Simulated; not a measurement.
Reactions of C2H7ISi (`CC([SiH3])I`).

Computed with an electronic-structure code on PBE0-D4/def2-TZVP structures; ΔE is electronic, products minus reactants. CBS: MP2 limit from def2 TZ/QZ plus the TZ coupled-cluster correction, frozen cores. DFT in def2-TZVPP. B3LYP here is the variant with VWN-RPA as its local correlation; programs differ in this. Elements past krypton have def2 core potentials. For Br, I, In, Mg, Sb outer-core shells are correlated without core-valence functions, which leaves a few kJ/mol of doubt a bond. Scalar relativity is left out up to krypton. Each species was taken in one conformer, which may not be the lowest.

```
                                                                    reaction  MP2/CBS(def2) (eV)  ωB97X-V (eV)  B3LYP-D4 (eV)  CCSD(T)/CBS(def2) (eV)
         `CC([SiH3])I` + `C[CH2][AlH][CH3]` → `C[CH2][AlH][SiH3]` + `CC(C)I`                0.33          0.19           0.21                    0.23
                      `CC([SiH3])I` + `[OH][MgH]` → `[MgH][O][SiH3]` + `CCI`               -1.28         -1.33          -1.35                   -1.31
`CC([SiH3])I` + `[NH2][In]([NH2])[OH]` → `C[O][In]([NH2])[NH2]` + `[SiH3]CI`                0.77          0.59           0.58                    0.68
           `CC([SiH3])I` + `[SiH3]B[SiH3]` → `[SiH3]B([SiH3])[SiH3]` + `CCI`                0.02         -0.09          -0.11                   -0.06
                           `CC([SiH3])I` + `N#CCCO` → `COCCC#N` + `[SiH3]CI`                0.56          0.40           0.40                    0.49
                 `CC([SiH3])I` + `O[CH2][ZnH]` → `[SiH3]O[CH2][ZnH]` + `CCI`               -1.04         -1.08          -1.09                   -1.04
             `CC([SiH3])I` + `C[Si](O)(O)Br` → `C[Si](O)(Br)O[SiH3]` + `CCI`               -1.13         -1.16          -1.20                   -1.14
                                 `CC([SiH3])I` + `CBN` → `CBN[SiH3]` + `CCI`               -0.42         -0.46          -0.47                   -0.44
                 `CC([SiH3])I` + `CO[SiH](O)F` → `CO[SiH](F)O[SiH3]` + `CCI`               -1.10         -1.15          -1.19                   -1.13
       `CC([SiH3])I` + `[F][Sb]([F])[Cl]` → `[F][Sb]([SiH3])[Cl]` + `CC(F)I`                1.57          1.32           1.27                    1.42
```

Largest T1 diagnostic: 0.015, for `[NH2][In]([NH2])[OH]`.

Wall-clock times of runs on species here (4 to 13 atoms): PBE0-D4/def2-TZVPP single point (25 runs), 0.4 to 14 s each on 2 to 4 threads, plus one NVIDIA H100 GPU for 2 of the runs; wB97X-V/def2-TZVPP single point (25 runs), 1.4 to 25 s each on 2 to 4 threads, plus one NVIDIA H100 GPU for 2 of the runs; PBE0-D4/def2-TZVP relaxation (25 runs), 4.4 s to 2.7 min each on 2 to 4 threads, plus one NVIDIA H100 GPU for 3 of the runs; PBE0-D4/def2-TZVP vibrational analysis (20 runs), 4.2 s to 7.2 min each on 2 to 4 threads, plus one NVIDIA H100 GPU for one of the runs. They ran on various AMD EPYC, Arm Neoverse and Intel Xeon processors (where recorded). Some hosts and some GPUs were shared, so the times are rough. The program was a development build.
